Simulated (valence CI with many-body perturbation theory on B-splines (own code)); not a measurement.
Db98+: electric-dipole lines

Calculated by configuration interaction combined with many-body perturbation theory (CI+MBPT): five valence electrons over a frozen Dirac-Fock core [He], radial functions for each j: 9 s, 9 p, 8 d, 6 f, 3 g, 1 h, with the one-electron correlation potential Σ1, the two-electron term Σ2, the three-electron term Σ3, Breit, model QED; selected CI, second order for the rest (own B-spline code, finite nucleus).

No measured spectrum was set against this ion. As an estimate, large intervals hold to a few tenths of a per cent, small ones and those within an open d or f shell to about a per cent. Among the levels kept, up to 1500 cm⁻¹ of a level comes from second order outside the variational space, and about a tenth of that is noise between levels of different J, which matters for small intervals.

Lines 51 to 100 of 263 in falling wavelength, among levels below 230150 × 10³ cm⁻¹, chosen from the strongest by gf and those to the six lowest levels. Wavelengths and rates use the calculated energies. Electric multipoles are in the length gauge, E1 and E2 with the static RPA response of the core. Weak lines are less certain than strong ones. Lines between different terms over intervals too small for the method are left out, as are lines whose strength nearly cancels. The highest levels of a list are the least certain.

Levels are named by their leading jj configuration (3d3/2^4 stands for four electrons in 3d with j = 3/2), which in mixed levels can hold well under half, so a name can repeat and another be missing. Letters in brackets count levels of one name in rising energy.

| λ vac (Å) | Upper | Lower | A (s⁻¹) | S (a.u.) with core polarisation | S without |
| --- | --- | --- | --- | --- | --- |
| 5.007 | (2s^2 2p1/2 2p3/2 3p3/2) J=7/2 | (2s^2 2p1/2 2p3/2 3s) J=5/2 | 6.58e+13 | 3.26e-02 | 3.26e-02 |
| 5.006 | (2s 2p1/2^2 2p3/2 3p3/2) J=5/2 [a] | (2s 2p1/2^2 2p3/2 3s) J=3/2 [a] | 2.68e+13 | 9.94e-03 | 9.94e-03 |
| 5.002 | (2s 2p1/2^2 2p3/2 3p3/2) J=7/2 | (2s 2p1/2^2 2p3/2 3s) J=5/2 | 6.45e+13 | 3.19e-02 | 3.19e-02 |
| 5.002 | (2s^2 2p1/2 2p3/2 3d3/2) J=1/2 [a] | (2s^2 2p1/2 2p3/2 3p1/2) J=1/2 | 4.19e+13 | 5.18e-03 | 5.18e-03 |
| 4.998 | (2s^2 2p1/2 2p3/2 3p3/2) J=5/2 [a] | (2s^2 2p1/2 2p3/2 3s) J=3/2 [a] | 6.40e+13 | 2.37e-02 | 2.37e-02 |
| 4.990 | (2s^2 2p1/2 2p3/2 3d3/2) J=5/2 [b] | (2s^2 2p1/2 2p3/2 3p1/2) J=5/2 | 1.36e+13 | 4.99e-03 | 4.99e-03 |
| 4.989 | (2s^2 2p1/2 2p3/2 3p3/2) J=1/2 [a] | (2s^2 2p1/2 2p3/2 3s) J=3/2 [a] | 9.40e+12 | 1.15e-03 | 1.15e-03 |
| 4.983 | (2s^2 2p1/2 2p3/2 3p3/2) J=3/2 [a] | (2s^2 2p1/2 2p3/2 3s) J=3/2 [a] | 5.17e+12 | 1.26e-03 | 1.26e-03 |
| 4.983 | (2s 2p1/2^2 2p3/2 3p3/2) J=1/2 [a] | (2s 2p1/2^2 2p3/2 3s) J=3/2 [a] | 5.33e+13 | 6.51e-03 | 6.51e-03 |
| 4.979 | (2s^2 2p1/2 2p3/2 3d3/2) J=3/2 [b] | (2s^2 2p1/2 2p3/2 3p1/2) J=5/2 | 9.90e+12 | 2.41e-03 | 2.41e-03 |
| 4.976 | (2s^2 2p1/2 2p3/2 3d3/2) J=5/2 [b] | (2s^2 2p1/2 2p3/2 3p1/2) J=3/2 [a] | 4.37e+12 | 1.59e-03 | 1.59e-03 |
| 4.974 | (2s 2p1/2^2 2p3/2 3p3/2) J=3/2 [b] | (2s 2p1/2^2 2p3/2 3s) J=3/2 [b] | 2.87e+13 | 6.97e-03 | 6.97e-03 |
| 4.965 | (2s^2 2p1/2 2p3/2 3d3/2) J=3/2 [b] | (2s^2 2p1/2 2p3/2 3p1/2) J=3/2 [a] | 9.50e+12 | 2.30e-03 | 2.30e-03 |
| 4.965 | (2s^2 2p1/2^2 3p3/2) J=3/2 | (2s^2 2p1/2^2 3s) J=1/2 | 6.79e+13 | 1.64e-02 | 1.64e-02 |
| 4.958 | (2s 2p1/2^2 2p3/2 3p3/2) J=3/2 [a] | (2s 2p1/2^2 2p3/2 3s) J=5/2 | 1.34e+13 | 3.23e-03 | 3.23e-03 |
| 4.946 | (2s^2 2p1/2 2p3/2 3p3/2) J=3/2 [b] | (2s^2 2p1/2 2p3/2 3s) J=3/2 [b] | 1.41e+13 | 3.38e-03 | 3.38e-03 |
| 4.935 | (2s^2 2p1/2 2p3/2 3p3/2) J=5/2 [b] | (2s^2 2p1/2 2p3/2 3s) J=3/2 [b] | 3.38e+13 | 1.20e-02 | 1.20e-02 |
| 4.935 | (2s 2p1/2^2 2p3/2 3p3/2) J=3/2 [b] | (2s 2p1/2^2 2p3/2 3s) J=1/2 | 3.53e+13 | 8.38e-03 | 8.38e-03 |
| 4.929 | (2s^2 2p1/2 2p3/2 3d3/2) J=1/2 [b] | (2s^2 2p1/2 2p3/2 3p1/2) J=3/2 [a] | 1.59e+13 | 1.88e-03 | 1.88e-03 |
| 4.925 | (2s^2 2p1/2 2p3/2 3p3/2) J=3/2 [b] | (2s^2 2p1/2 2p3/2 3s) J=1/2 | 2.44e+13 | 5.74e-03 | 5.74e-03 |
| 4.919 | (2s^2 2p1/2 2p3/2 3p3/2) J=3/2 [b] | (2s^2 2p1/2 2p3/2 3s) J=5/2 | 5.46e+12 | 1.28e-03 | 1.28e-03 |
| 4.914 | (2s 2p1/2^2 2p3/2 3p3/2) J=1/2 [b] | (2s 2p1/2^2 2p3/2 3s) J=1/2 | 4.74e+13 | 5.55e-03 | 5.55e-03 |
| 4.908 | (2s^2 2p1/2 2p3/2 3p3/2) J=5/2 [b] | (2s^2 2p1/2 2p3/2 3s) J=5/2 | 3.46e+13 | 1.21e-02 | 1.21e-02 |
| 4.902 | (2s 2p1/2^2 2p3/2 3p3/2) J=5/2 [a] | (2s 2p1/2^2 2p3/2 3s) J=5/2 | 3.69e+13 | 1.29e-02 | 1.29e-02 |
| 4.893 | (2s^2 2p1/2 2p3/2 3p3/2) J=3/2 [b] | (2s^2 2p1/2 2p3/2 3s) J=3/2 [a] | 2.67e+13 | 6.17e-03 | 6.17e-03 |
| 4.851 | (2s^2 2p1/2 2p3/2 3p3/2) J=1/2 [b] | (2s^2 2p1/2 2p3/2 3s) J=3/2 [b] | 5.37e+13 | 6.05e-03 | 6.05e-03 |
| 4.830 | (2s^2 2p1/2 2p3/2 3p3/2) J=1/2 [b] | (2s^2 2p1/2 2p3/2 3s) J=1/2 | 2.00e+13 | 2.22e-03 | 2.22e-03 |
| 4.777 | (2s 2p1/2^2 2p3/2 3p3/2) J=5/2 [b] | (2s 2p1/2^2 2p3/2 3s) J=3/2 [a] | 7.34e+12 | 2.37e-03 | 2.37e-03 |
| 2.121 | (2s^2 2p1/2^2 4p1/2) J=1/2 | (2s^2 2p1/2^2 3d3/2) J=3/2 | 1.43e+14 | 1.35e-03 | 1.35e-03 |
| 2.098 | (2s^2 2p1/2^2 4s) J=1/2 | (2s^2 2p1/2^2 3p3/2) J=3/2 | 3.94e+14 | 3.60e-03 | 3.60e-03 |
| 1.968 | (2s^2 2p1/2^2 4p3/2) J=3/2 | (2s^2 2p1/2^2 3d5/2) J=5/2 | 5.68e+13 | 8.54e-04 | 8.54e-04 |
| 1.882 | (2s^2 2p1/2^2 4f5/2) J=5/2 | (2s^2 2p1/2^2 3d5/2) J=5/2 | 8.50e+13 | 1.68e-03 | 1.68e-03 |
| 1.855 | (2s^2 2p1/2^2 4f7/2) J=7/2 | (2s^2 2p1/2^2 3d5/2) J=5/2 | 1.31e+15 | 3.29e-02 | 3.29e-02 |
| 1.774 | (2s^2 2p1/2^2 4d3/2) J=3/2 | (2s^2 2p1/2^2 3p3/2) J=3/2 | 1.22e+14 | 1.34e-03 | 1.34e-03 |
| 1.749 | (2s^2 2p1/2^2 4f5/2) J=5/2 | (2s^2 2p1/2^2 3d3/2) J=3/2 | 1.30e+15 | 2.06e-02 | 2.06e-02 |
| 1.732 | (2s^2 2p3/2^3) J=3/2 | (2s 2p1/2^2 2p3/2^2) J=1/2 | 7.48e+11 | 7.67e-06 | 7.68e-06 |
| 1.722 | (2s^2 2p1/2^2 4d5/2) J=5/2 | (2s^2 2p1/2^2 3p3/2) J=3/2 | 6.57e+14 | 9.93e-03 | 9.93e-03 |
| 1.689 | (2s^2 2p3/2^3) J=3/2 | (2s 2p1/2^2 2p3/2^2) J=5/2 | 8.24e+11 | 7.84e-06 | 7.84e-06 |
| 1.508 | (2s^2 2p1/2^2 4s) J=1/2 | (2s^2 2p1/2^2 3p1/2) J=1/2 | 1.15e+14 | 3.88e-04 | 3.88e-04 |
| 1.485 | (2s 2p1/2 2p3/2^3) J=3/2 [a] | (2s^2 2p1/2 2p3/2^2) J=1/2 | 2.82e+12 | 1.82e-05 | 1.82e-05 |
| 1.476 | (2s 2p1/2^2 2p3/2^2) J=5/2 | (2s^2 2p1/2^2 2p3/2) J=3/2 | 1.33e+14 | 1.27e-03 | 1.27e-03 |
| 1.467 | (2s 2p1/2 2p3/2^3) J=3/2 [a] | (2s^2 2p1/2 2p3/2^2) J=5/2 | 1.52e+13 | 9.50e-05 | 9.51e-05 |
| 1.465 | (2s 2p1/2 2p3/2^3) J=3/2 [a] | (2s^2 2p1/2 2p3/2^2) J=3/2 | 4.02e+14 | 2.50e-03 | 2.50e-03 |
| 1.463 | (2s^2 2p1/2^2 4p1/2) J=1/2 | (2s^2 2p1/2^2 3s) J=1/2 | 6.11e+14 | 1.89e-03 | 1.89e-03 |
| 1.461 | (2s 2p1/2 2p3/2^3) J=5/2 | (2s^2 2p1/2 2p3/2^2) J=5/2 | 3.90e+14 | 3.60e-03 | 3.60e-03 |
| 1.459 | (2s^2 2p1/2 2p3/2 3d5/2) J=5/2 [b] | (2s^2 2p1/2^2 3p3/2) J=3/2 | 6.38e+13 | 5.87e-04 | 5.87e-04 |
| 1.458 | (2s 2p1/2 2p3/2^3) J=5/2 | (2s^2 2p1/2 2p3/2^2) J=3/2 | 2.68e+13 | 2.46e-04 | 2.46e-04 |
| 1.455 | (2p1/2^2 2p3/2^3) J=3/2 | (2s 2p1/2^2 2p3/2^2) J=3/2 | 8.30e+14 | 5.05e-03 | 5.06e-03 |
| 1.455 | (2s 2p1/2 2p3/2^3) J=3/2 [b] | (2s^2 2p1/2 2p3/2^2) J=1/2 | 2.69e+14 | 1.63e-03 | 1.64e-03 |
| 1.455 | (2p1/2^2 2p3/2^3) J=3/2 | (2s 2p1/2^2 2p3/2^2) J=1/2 | 2.02e+14 | 1.23e-03 | 1.23e-03 |

The calculation behind this took 2.8 min (wall time) on one thread of Arm Neoverse V1. The host was shared, so the time is rough.
